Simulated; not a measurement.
The beryllium ion Be3+, 1 electrons, occupied as 2s1 (not the ground configuration).

Calculated with a radial shooting solver on a logarithmic mesh with Libxc functionals: scalar-relativistic Kohn-Sham, LDA (Slater exchange, VWN5 correlation), spin-polarised, spherical densities, point nucleus; open shells are filled with parallel spins first.

Energy parts (hartree):
| part | energy |
|---|---|
| total | -1.99668 |
| kinetic | 1.98462 |
| electron-nucleus | -3.98535 |
| Hartree | 0.30167 |
| exchange-correlation | -0.29762 |

Orbitals (lengths in bohr, moments of r in powers of bohr):
[
 {"orbital": "1s up", "occ.": "0", "eigenvalue (hartree)": "-7.79199", "<r>": "0.3675"},
 {"orbital": "2s up", "occ.": "1", "eigenvalue (hartree)": "-1.78998", "<r>": "1.495"},
 {"orbital": "2p up", "occ.": "0", "eigenvalue (hartree)": "-1.73564", "<r>": "1.286"}
]

The highest occupied level is 2s up at -48.708 eV. The configuration is held as typed, so some empty levels lie below it. Summed over all electrons, <r^2> = 2.604 bohr^2, which gives a Langevin (diamagnetic) susceptibility term of -2.06 x 10^-6 cm^3/mol. Spin moment in Bohr magnetons: 1.

Time and hardware: the calculation behind this took 0.04 s of wall time on one thread (processor not recorded).
